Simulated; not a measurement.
Results of a calculation; reference values are marked as such.
All-electron atom: No5+ in [Rn] 5f11 (the NIST ground configuration). Code: a radial shooting solver on a logarithmic mesh with Libxc functionals. Model: scalar-relativistic Kohn-Sham, PBE, spin-polarised, spherical densities, finite nucleus; open shells are filled with parallel spins first (spin-orbit coupling, left out, can overturn this in heavy ions); Fermi nuclear charge, rms radius 5.9 fm (estimated from 0.836 A^(1/3) + 0.57 fm).

Normalised radial functions P(r) = r R(r), r in bohr:

```
   r/bohr * 5d down, o 6s up (the largest magnitude, 1.39, reaches the edge; | marks zero, & curves that meet)
 0.001569                             * o
 0.002093                             *  o
 0.002791                             *  o
 0.003723                             *  o
 0.005005                             *  o
 0.006675                             *  o
 0.008903                             * o
  0.01187                             o*
  0.01584                            o|*
  0.02112                          o  | *
   0.0284                        o    |   *
  0.03788                         o   |     *
  0.05052                            o|        *
  0.06738                             |   o      *
  0.08987                             |     o   *
   0.1208                             |  o*
   0.1612                      *  o   |
    0.215              *     o        |
   0.2867                 *         o |
   0.3824                             |   *     o
   0.5141                             |         o           *
   0.6857                        o    |                          *
   0.9145         o                   |                  *
     1.22        o                    |        *
    1.627                 o           | *
    2.187                         o   *
    2.917                            o*
    3.891                             &
```

5d down: eigenvalue -215.53 eV, 2 radial nodes at r = 0.136, 0.362 bohr, <r> = 0.710 bohr, 90 % of the charge inside 1.03 bohr. 6s up: eigenvalue -128.65 eV, 5 radial nodes at r = 0.0126, 0.0533, 0.138, 0.300, 0.635 bohr, <r> = 1.16 bohr, 90 % of the charge inside 1.64 bohr.

Timing: the calculation behind this took 0.43 s on one thread (processor not recorded).
